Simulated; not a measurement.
Cost and result up the ladder for Fe(3-CNacac)3 (C18H18FeN3O6) (46 atoms). Total charge 0; doublet. Geometry: PBE-D4/def2-SVP.

Cartesian coordinates in Å:
```
Fe -0.161 -0.047 -0.065
O 0.408 -1.687 -0.820
C 1.360 -2.404 -0.377
C 1.759 -3.584 -1.224
C 2.034 -2.167 0.869
C 3.090 -3.052 1.240
N 3.964 -3.779 1.543
C 1.639 -1.161 1.804
C 2.310 -1.086 3.151
O 0.718 -0.302 1.590
H 2.832 -3.517 -1.496
H 1.635 -4.532 -0.663
H 1.142 -3.606 -2.140
H 3.408 -0.986 3.033
H 1.912 -0.224 3.715
H 2.139 -2.019 3.724
O -0.999 0.347 -1.734
C -2.194 0.072 -2.075
C -2.606 0.510 -3.456
C -3.136 -0.614 -1.243
C -4.444 -0.856 -1.758
N -5.523 -1.056 -2.182
C -2.828 -1.076 0.077
C -3.882 -1.799 0.874
O -1.702 -0.923 0.647
H -2.884 -0.369 -4.072
H -3.505 1.157 -3.409
H -1.773 1.053 -3.938
H -4.253 -2.684 0.319
H -3.464 -2.110 1.848
H -4.760 -1.140 1.037
O 1.441 0.712 -0.723
C 1.895 1.859 -0.393
C 3.262 2.204 -0.925
C 1.185 2.807 0.409
C 1.825 4.047 0.708
N 2.354 5.067 0.960
C -0.170 2.624 0.847
C -0.875 3.743 1.568
O -0.849 1.567 0.646
H 3.204 3.075 -1.610
H 3.940 2.500 -0.098
H 3.679 1.335 -1.463
H -0.914 4.654 0.937
H -1.898 3.425 1.833
H -0.318 4.021 2.486
```

The program on 2 threads of AMD EPYC 7R13 on a shared host and a share (18 GiB) of an NVIDIA H100 80GB HBM3. Times are rough, and most runs start from the orbitals of an earlier one. PBE0-D4/def2-TZVP serves as the yardstick here, not as an exact answer. Differences are given only for rows in sets of like size (and for xTB, whose basis is part of the method), since another set adds its own error. Binding counts from free atoms at the same level (Fe quintet, O triplet, C triplet, N quartet, H doublet; other spins of the atoms weren't run), without zero-point energy or a counterpoise term.

The 6-31G sets use Cartesian d functions. B3LYP takes the VWN-RPA correlation. Single mean-field runs in def2-SVP, def2-TZVP are fitted with def2-universal-jkfit.

Run but left out: HF/6-31G, HF/def2-TZVP, MP2/def2-SVP (⟨S²⟩ 1.06 to 1.35, where a pure state has 0.75).

```json
{"level": "PBE-D4/def2-SVP", "functions": "499", "wall time": "11 s", "binding energy per atom (eV)": "5.20", "difference from PBE0-D4/def2-TZVP (eV)": "–", "remarks": "–"}
{"level": "PBE-D4/def2-TZVP", "functions": "990", "wall time": "14 s", "binding energy per atom (eV)": "5.10", "difference from PBE0-D4/def2-TZVP (eV)": "0.19", "remarks": "–"}
{"level": "B3LYP-D4/6-31G", "functions": "308", "wall time": "15 s", "binding energy per atom (eV)": "4.73", "difference from PBE0-D4/def2-TZVP (eV)": "–", "remarks": "–"}
{"level": "PBE0-D4/def2-SVP", "functions": "499", "wall time": "18 s", "binding energy per atom (eV)": "5.00", "difference from PBE0-D4/def2-TZVP (eV)": "–", "remarks": "–"}
{"level": "PBE0-D4/def2-TZVP (with forces)", "functions": "990", "wall time": "24 s", "binding energy per atom (eV)": "4.92", "difference from PBE0-D4/def2-TZVP (eV)": "0.00", "remarks": "–"}
{"level": "B3LYP-D4/def2-TZVP", "functions": "990", "wall time": "25 s", "binding energy per atom (eV)": "4.87", "difference from PBE0-D4/def2-TZVP (eV)": "-0.05", "remarks": "–"}
{"level": "r2SCANh-D4/def2-TZVP", "functions": "990", "wall time": "38 s", "binding energy per atom (eV)": "4.85", "difference from PBE0-D4/def2-TZVP (eV)": "-0.06", "remarks": "spin-contaminated (⟨S²⟩ 0.85)"}
{"level": "r2SCAN-D4/def2-TZVP (with forces)", "functions": "990", "wall time": "51 s", "binding energy per atom (eV)": "4.92", "difference from PBE0-D4/def2-TZVP (eV)": "0.00", "remarks": "–"}
```
